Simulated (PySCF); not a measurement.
Level of theory: B3LYP-D3(BJ)/def2-TZVP // BP86-D3(BJ)/def2-SVP (PySCF). Isolated molecules, 0 K electronic values unless said otherwise. B3LYP has the VWN-RPA correlation part, as in Gaussian. 

Reference species: [Ti(CH3)4] (neutral, multiplicity 1).

- HOMO: -7.28 eV
- HOMO–LUMO gap: 5.62 eV

Changed species: [Ti(F)3(CH3)] (1 of 4 F replaced by CH3; the reference has 4 of 4 F replaced by CH3).

### Question
Give the shifts of the HOMO and HOMO–LUMO gap.

### Answer
the HOMO falls by 1.36 eV, to -8.64 eV; the HOMO–LUMO gap rises by 0.16 eV, to 5.78 eV.
